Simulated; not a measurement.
`N[CH](F)[SnH3]` + `CNBF` → `FBN[CH2][SnH3]` + `NCF`  (formal exchange of groups at the Sn–C bond)

Gas-phase electronic energies from the program, PBE0-D4/def2-TZVP geometries. CCSD(T)/CBS is the MP2 limit (def2-TZVPP, def2-QZVPP) plus CCSD(T) − MP2 in def2-TZVPP, frozen cores. This one scheme is used for every species. Functionals use def2-TZVPP. B3LYP here is the variant with VWN-RPA as its local correlation; programs differ in this. def2 core potentials past Kr. For Sn outer-core shells are correlated without core-valence functions, which leaves a few kJ/mol of doubt a bond. One conformer a species, not always the lowest.

`N[CH](F)[SnH3]`:

Z-matrix (Å, degrees):
```
C
F 1 1.418
Sn 1 2.176 2 107.8
N 1 1.402 2 113.0 3 123.0
H 1 1.092 2 105.1 3 -117.9
H 3 1.709 1 106.8 2 83.1
H 3 1.704 1 110.3 2 -36.8
H 3 1.706 1 109.6 2 -158.0
H 4 1.013 1 113.5 2 62.3
H 4 1.010 1 113.8 2 -64.3
```

`CNBF`:

```xyz
9

C     0.444   -0.098   -1.061
N    -0.085    0.493    0.144
B    -0.515   -0.195    1.270
F    -0.984    0.495    2.318
H     1.468    0.232   -1.258
H     0.455   -1.183   -0.951
H    -0.168    0.146   -1.934
H    -0.138    1.500    0.142
H    -0.476   -1.390    1.330
```

`FBN[CH2][SnH3]`:

Cartesian coordinates in Å:
```
F 0.768 -1.013 2.365
B 0.804 -1.633 1.178
N 0.745 -0.878 0.012
C 0.628 0.561 -0.078
Sn -1.307 1.190 -0.831
H 0.886 -2.826 1.143
H 0.756 -1.366 -0.869
H 1.411 0.981 -0.715
H 0.755 0.988 0.917
H -1.346 2.877 -1.104
H -1.583 0.370 -2.307
H -2.516 0.749 0.289
```

`NCF`:

```xyz
7

N     0.070    0.809   -0.373
C    -0.288   -0.447    0.139
F     0.773   -1.130    0.757
H     0.378    1.451    0.343
H     0.769    0.750   -1.101
H    -1.063   -0.336    0.901
H    -0.639   -1.096   -0.666
```

| level | ΔE (kJ/mol) | difference from CCSD(T)/CBS |
| --- | --- | --- |
| PBE-D4 | -8.9 | 4.5 |
| r2SCAN-D4 | -9.6 | 3.8 |
| PBE0-D4 | -11.6 | 1.8 |
| B3LYP-D4 | -10.5 | 2.9 |
| ωB97X-V | -9.3 | 4.1 |
| ωB97M-V | -9.3 | 4.1 |
| B2PLYP | -11.4 | 2.0 |
| PBE | -8.0 | 5.4 |
| r2SCAN | -9.2 | 4.2 |
| PBE0 | -10.6 | 2.8 |
| B3LYP | -9.1 | 4.3 |
| HF/def2-TZVPP | -14.2 | -0.8 |
| MP2/def2-TZVPP | -16.0 | -2.6 |
| SCS-MP2/def2-TZVPP | -14.9 | -1.5 |
| CCSD/def2-TZVPP | -14.0 | -0.6 |
| CCSD(T)/def2-TZVPP | -13.7 | -0.3 |
| HF/def2-QZVPP | -14.4 | -1.0 |
| MP2/def2-QZVPP | -15.9 | -2.5 |
| SCS-MP2/def2-QZVPP | -14.8 | -1.4 |
| HF/CBS(def2) | -14.5 | -1.1 |
| MP2/CBS(def2) | -15.6 | -2.2 |
| CCSD/CBS(def2) | -13.7 | -0.3 |
| CCSD(T)/CBS | -13.4 | 0 |

Largest T1 diagnostic among the species: 0.013.

CCSD(T)/CBS has its own doubt, a few kJ/mol and more with outer-core shells, so smaller differences from it don't rank the levels.

Wall times of runs on species here (7 to 12 atoms): PBE-D4/def2-TZVPP single point (4 runs), 1.1 to 5.5 s each on 2 to 4 threads; B3LYP-D4/def2-TZVPP single point (4 runs), 1.4 to 10 s each on 2 to 4 threads; wB97X-V/def2-TZVPP single point (4 runs), 3.1 to 17 s each on 2 to 4 threads; CCSD(T)/def2-QZVPP single point, 10 s on one NVIDIA H100 GPU, with 2 threads; PBE0-D4/def2-TZVP relaxation (4 runs), 8 to 98 s each on 2 to 4 threads; PBE0-D4/def2-TZVP vibrational analysis (3 runs), 32 s to 3.5 min each on 2 to 4 threads. They ran on various AMD EPYC and Arm Neoverse processors (where recorded). Some hosts and some GPUs were shared with other jobs. The program was a development build.
